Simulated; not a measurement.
Am XLIX, configuration [Kr] 4d10 4f0.75 5f0.25 (fractional occupations, a model configuration). Calculated with a radial shooting solver on a logarithmic mesh with Libxc functionals: scalar-relativistic Kohn-Sham, BLYP, spin-polarised, spherical densities, point nucleus; open shells are filled with parallel spins first (spin-orbit coupling, left out, can overturn this in heavy ions).

Unscreened Slater integrals over Kohn-Sham orbitals (hartree). They are taken over the spin-up orbitals.

F0(5f,5f): 1.6282
F2(5f,5f): 0.83353
F4(5f,5f): 0.57283
F6(5f,5f): 0.43661
F0(5f,4f): 2.0176
F2(5f,4f): 0.70013
F4(5f,4f): 0.36988
F6(5f,4f): 0.24346
G0(5f,4f): 0.18871
G2(5f,4f): 0.27175
G4(5f,4f): 0.22505
G6(5f,4f): 0.18116
F0(5f,4d): 1.9706
F2(5f,4d): 0.68894
F4(5f,4d): 0.35598
G1(5f,4d): 0.15417
G3(5f,4d): 0.16692
G5(5f,4d): 0.14687
F0(5f,4p): 1.9703
F2(5f,4p): 0.68930
G2(5f,4p): 0.14815
G4(5f,4p): 0.14097
F0(4f,4f): 3.2068
F2(4f,4f): 1.7286
F4(4f,4f): 1.1361
F6(4f,4f): 0.83401
F0(4f,4d): 3.0324
F2(4f,4d): 1.5081
F4(4f,4d): 0.97845
G1(4f,4d): 1.5041
G3(4f,4d): 1.0525
G5(4f,4d): 0.77797
F0(4f,4p): 3.0336
F2(4f,4p): 1.5271
G2(4f,4p): 1.1843
G4(4f,4p): 0.87740
F0(4d,4d): 2.9381
F2(4d,4d): 1.4944
F4(4d,4d): 1.0178
F0(4d,4p): 2.9356
F2(4d,4p): 1.5001
G1(4d,4p): 1.8664
G3(4d,4p): 1.1954
F0(4p,4p): 2.9418
F2(4p,4p): 1.5277

Derived for the open shells (J is the average intra-shell exchange parameter used in DFT+U). 4f: F4/F2 = 0.657, F6/F2 = 0.482, J = (286 F2 + 195 F4 + 250 F6)/6435 = 0.1437 hartree. 5f: F4/F2 = 0.687, F6/F2 = 0.524, J = (286 F2 + 195 F4 + 250 F6)/6435 = 0.07137 hartree.

Cost: the run behind this needed 0.24 s of wall time on one thread (processor not recorded).
